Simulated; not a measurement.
`BN(C)[SiH3]` + `[SiH3]S` → `BS[SiH3]` + `CN[SiH3]`  (ligand exchange at a B–N bond)

Isolated molecules relaxed with PBE0-D4/def2-TZVP; ΔE leaves out vibrations. CCSD(T)/CBS adds triple-zeta CCSD(T) − MP2 to the extrapolated MP2 energy (def2 sets, frozen cores). DFT in def2-TZVPP.

```tsv
level	ΔE (kcal/mol)
B2PLYP	13.2
HF/def2-TZVPP	12.8
```

(1) What does CCSD(T)/CBS give? (Estimate.)

(2) What do rigid-rotor, harmonic-oscillator terms from PBE0-D4/def2-TZVP frequencies (298.15 K, 1 bar) make of the CCSD(T)/CBS value? (An estimate is asked.)

Largest T1 diagnostic among the species: 0.014.

## Answers

(1) The program gave: +13.3 kcal/mol. The listed levels differ from it by -0.1, -0.5 kcal/mol.

(2) The program gave: ΔZPE = +0.8 kcal/mol, ΔH = +14.3 kcal/mol, ΔS = 14 J/(mol·K), ΔG = +13.3 kcal/mol.

Leaving LDA and LC-ωPBE aside and taking each functional with its dispersion term where it has one, the values, not all of them listed here, spread over 2.3 kcal/mol, from revPBE-D4 to CAM-B3LYP-D4. LDA lies +2.3 kcal/mol from PBE without D4. At CCSD(T), def2-SVP lies +1.5 kcal/mol from the extrapolated value and def2-TZVPP +0.4 kcal/mol.

CCSD(T)/CBS has its own doubt, a few kJ/mol and more with outer-core shells, so smaller differences from it don't rank the levels.

Wall-clock times of runs on species here (6 to 12 atoms): LC-wPBE/def2-TZVPP single point, 2.4 s; PBE-D4/def2-TZVPP single point (4 runs), 1.5 to 4.6 s each; B3LYP-D4/def2-TZVPP single point (4 runs), 2.4 to 8 s each; PBE0-D4/def2-TZVP vibrational analysis (4 runs), 28 s to 3.8 min each. They ran on 2 threads of Arm Neoverse V1 (where recorded). Some hosts were shared, so the times are rough. The program was a development build.
